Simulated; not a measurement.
Results of a calculation; reference values are marked as such.
Fm67+, 33 electrons, occupied as [Ar] 3d10 4s2 4p3. Level of theory: Dirac Kohn-Sham, PBE, spin-unpolarised, spherical densities, finite nucleus; open shells fill j = l - 1/2 first; Fermi nuclear charge, rms radius 5.89 fm (estimated from 0.836 A^(1/3) + 0.57 fm) (a radial shooting solver on a logarithmic mesh with Libxc functionals).

Spin-orbit splittings of the eigenvalues, e(l+1/2) - e(l-1/2), with zeta = 2 splitting/(2l+1) and mean radii in bohr:

shell  occ.  splitting (eV)  zeta (eV)  <r> j=l-1/2  <r> j=l+1/2
2p        6            5866       3911      0.03944      0.05076
3p        6            1436      957.1       0.1188       0.1378
3d       10           280.9      112.3       0.1179       0.1233
4p        3           502.5      335.0       0.2475       0.2743

Time and hardware: the calculation behind this needed 0.09 s (wall time) on one thread (processor not recorded).
